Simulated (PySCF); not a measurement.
Trend along the sixth-period p block: MH molecules

r²SCAN with triple-zeta basis sets in PySCF, for the lowest determinant that a PBE0 search found; no spin–orbit coupling. De refers to high-spin ground-configuration atoms. A positive dipole means M(−)H(+).

```tsv
M	basis	state (unpaired electrons)	Re (Å)	ωe (cm⁻¹)	De (eV)	μ (D)
Tl	def2-TZVPP	singlet (closed shell)	1.903	1376	2.56	-1.39
Pb	def2-TZVPP	doublet (π ↑)	1.850	1599	2.49	-1.08
Bi	def2-TZVPP	triplet (π ↑↑)	1.797	1793	2.43	-0.68
At	x2c-TZVPPall	singlet (closed shell)	1.697	2177	3.16	0.14
```

The shortest bond is that of HAt (1.697 Å), the longest that of TlH (1.903 Å).

The rows differ in basis set, which adds steps of its own.

The state changes along the series, so neighbouring rows are not always alike in their bonding.

These are scalar-relativistic numbers at best; spin–orbit coupling would shift them, the dissociation energy most. States were picked by a PBE0 search and need not be the measured ground states.
